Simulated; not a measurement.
Species: CH₄NS, SMILES `C[N+]S` (charge 1, multiplicity 1).

Task: Give a relaxed geometry from the program with B3LYP-D3(BJ)/def2-TZVP.

Result: Several could match; the one computed here: the end point of this relaxation (other conformers can exist; outside a Z-matrix the atoms follow the SMILES, hydrogens last).
Z-matrix (Å, degrees):
```
C
H 1 1.0911
H 1 1.1001 2 112.30
H 1 1.1001 2 112.29 3 116.30
N 1 1.4185 2 115.31 4 121.86
S 5 1.5270 1 127.88 2 -0.04
H 6 1.3826 5 104.85 1 0.09
```
